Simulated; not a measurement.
Reactions of C2H6FNOSi, SMILES `C=NC(F)O[SiH3]`.

Gas-phase electronic energies from the program, PBE0-D4/def2-TZVP geometries. CCSD(T)/CBS is the MP2 limit (def2-TZVPP, def2-QZVPP) plus CCSD(T) − MP2 in def2-TZVPP, frozen cores. This one scheme is used for every species. DFT in def2-TZVPP. B3LYP here is the variant with VWN-RPA as its local correlation; programs differ in this. Each species was taken in one conformer, which may not be the lowest.

| reaction | PBE0-D4 (eV) | ωB97X-V (eV) | B3LYP-D4 (eV) | PBE-D4 (eV) | CCSD(T)/CBS(def2) (eV) |
| --- | --- | --- | --- | --- | --- |
| `C=NC(F)O[SiH3]` + NH₃ → `NC(F)O[SiH3]` + `C=N` | 0.06 | 0.03 | 0.05 | 0.06 | 0.07 |
| `C=NC(F)O[SiH3]` → `C=C[Si](N)(O)F` | -4.09 | -4.01 | -4.12 | -3.95 | -4.35 |
| `C=NC(F)O[SiH3]` + `N[SiH3]` → `C=NC(F)[SiH2]N` + `O[SiH3]` | -0.34 | -0.27 | -0.35 | -0.40 | -0.35 |
| `C=NC(F)O[SiH3]` → `N[Si]1(F)CCO1` | -3.91 | -3.82 | -3.70 | -3.73 | -3.96 |

Largest T1 diagnostic: 0.013, for `C=NC(F)O[SiH3]`.

Wall times of runs on species here: PBE0-D4/def2-TZVP relaxation (9 runs), 2.4 to 67 s each. They ran on 2 to 4 threads of various AMD EPYC and Arm Neoverse processors (where recorded), plus one NVIDIA H100 GPU for one of the runs. Some shared hosts and GPUs; development build.
